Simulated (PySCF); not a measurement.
CH3Cl3Ge.
Bonds: Cl1–C2, C2–Cl3, C2–Cl4, C2–Ge5. Hydrogens: H6, H7, H8 on Ge5.

Level of theory: core-valence-separated Tamm–Dancoff BHandHLYP/aug-pcX-1 (pcseg-1 on H, def2-SVPD on Ge, def2-SVPD on Cl) in PySCF, non-relativistic, gas phase, PBE0-D3(BJ)/def2-SVP geometry.

Computed carbon K-edge spectrum, Gaussian lines of 0.4 eV full width, highest printed point 100; it ends one width below the last computed root. Absolute energies from this functional tend to lie a few eV below measured edges; no shift was applied.

(photon energy (eV), absorption): (286.6, 1), (286.7, 4), (286.8, 16), (286.9, 41), (287.0, 76), (287.1, 100), (287.2, 97), (287.3, 71), (287.4, 41), (287.5, 19), (287.6, 7), (287.7, 2), (287.8, 0), (287.9, 0), (288.0, 0), (288.1, 0), (288.2, 0), (288.3, 0), (288.4, 0), (288.5, 0), (288.6, 0), (288.7, 0), (288.8, 0), (288.9, 0), (289.0, 0), (289.1, 0), (289.2, 1), (289.3, 3), (289.4, 8), (289.5, 14), (289.6, 17), (289.7, 15), (289.8, 9), (289.9, 4), (290.0, 1), (290.1, 0), (290.2, 0), (290.3, 0), (290.4, 0), (290.5, 0), (290.6, 0), (290.7, 0), (290.8, 0), (290.9, 0), (291.0, 0), (291.1, 0), (291.2, 0), (291.3, 0), (291.4, 0), (291.5, 0), (291.6, 0), (291.7, 0), (291.8, 0), (291.9, 0), (292.0, 1), (292.1, 1), (292.2, 2)

Q: Assign the maxima to core holes.

A: 2 maxima:
- 287.1 eV: C2 (CCl3 carbon), 287.12 eV, f = 0.170, sum of 2, 91 % of the height at the exact maximum
- 289.6 eV: C2 (CCl3 carbon), 289.60 eV, f = 0.031, 100 % of the height at the exact maximum

Further lines of some strength in the range: C2, 287.34 eV, f = 0.033.

Roots within 0.03 eV on the same or equivalent atoms count as one line; shares under 12 % aren't listed.

Vibrational structure and lifetime widths aren't in the curve. The ionisation threshold wasn't computed; near and above it a finite basis only mimics Rydberg series and continuum. The BHandHLYP/aug-pcX-1 (pcseg-1 on H, def2-SVPD on Ge, def2-SVPD on Cl) calculation is non-relativistic and has no spin–orbit coupling, an omission that weighs most on germanium.

Time: 11 s. Hardware: one thread, Arm Neoverse V1, on a shared host.
